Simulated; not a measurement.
The numbers below are computed, except where a source is named.
Bh13+, configuration [Rn] 5f8.

Level of theory: Dirac Kohn-Sham, BLYP, spin-unpolarised, spherical densities, finite nucleus; open shells fill j = l - 1/2 first; Fermi nuclear charge, rms radius 5.97 fm (estimated from 0.836 A^(1/3) + 0.57 fm) (a radial shooting solver on a logarithmic mesh with Libxc functionals).

Energy parts (Ry):
| part | energy |
|---|---|
| total | -83483.7853 |
| kinetic | 113649.1962 |
| electron-nucleus | -224331.1068 |
| Hartree | 28461.3547 |
| exchange-correlation | -1263.2294 |

Orbitals (lengths in bohr, moments of r in powers of bohr; r(max) is where P^2 peaks; r(90%) holds 90 % of the orbital's charge):
orbital,occ.,eigenvalue (Ry),r(max),r(90%),small-component weight
1s1/2,2,-12459.04,0.005945,0.0202,1.83e-01
2s1/2,2,-2491.172,0.03779,0.0706,4.47e-02
2p1/2,2,-2422.111,0.02538,0.0600,4.52e-02
2p3/2,4,-1805.372,0.03652,0.0767,3.52e-02
3s1/2,2,-672.3791,0.1081,0.172,1.56e-02
3p1/2,2,-639.1659,0.09875,0.164,1.57e-02
3p3/2,4,-491.6187,0.1204,0.195,1.27e-02
3d3/2,4,-439.5124,0.09142,0.173,1.26e-02
3d5/2,6,-412.8832,0.09685,0.181,1.20e-02
4s1/2,2,-200.1157,0.2392,0.356,6.01e-03
4p1/2,2,-184.1621,0.2337,0.355,5.93e-03
4p3/2,4,-142.8461,0.2738,0.412,4.80e-03
4d3/2,4,-117.8846,0.2599,0.410,4.57e-03
4d5/2,6,-110.8930,0.2705,0.426,4.33e-03
4f5/2,6,-78.08275,0.2226,0.411,3.98e-03
4f7/2,8,-76.06268,0.2271,0.418,3.88e-03
5s1/2,2,-62.87716,0.4792,0.695,2.23e-03
5p1/2,2,-55.92088,0.4852,0.714,2.13e-03
5p3/2,4,-44.30476,0.5607,0.825,1.69e-03
5d3/2,4,-34.04233,0.5824,0.889,1.48e-03
5d5/2,6,-32.29752,0.6040,0.922,1.39e-03
5f5/2,6,-20.17968,0.6543,1.09,1.03e-03
5f7/2,2,-19.80399,0.6656,1.11,9.98e-04
6s1/2,2,-23.32042,0.9359,1.35,7.38e-04
6p1/2,2,-20.68838,0.9782,1.43,6.71e-04
6p3/2,4,-17.68773,1.126,1.63,5.35e-04

The highest occupied level is 6p3/2 at -240.65 eV. Summed over all electrons, <r^2> = 25.73 bohr^2, which gives a Langevin (diamagnetic) susceptibility term of -20.4 x 10^-6 cm^3/mol. The electron density at the nucleus is 2.246e+07 e/bohr^3. For comparison, the ionisation energy in NIST's Atomic Spectra Database is 281 eV (theoretical). In exact Kohn-Sham theory the highest level is minus the ionisation energy, but local and semilocal functionals leave it too shallow, through self-interaction and a potential that decays too fast; potentials with the right tail come closer.

Beside tabulated values, note that spin-unpolarised runs miss the spin-polarisation part of the exchange energy of open shells.

Run time: the run behind this needed 0.2 s of wall time on one thread (processor not recorded).
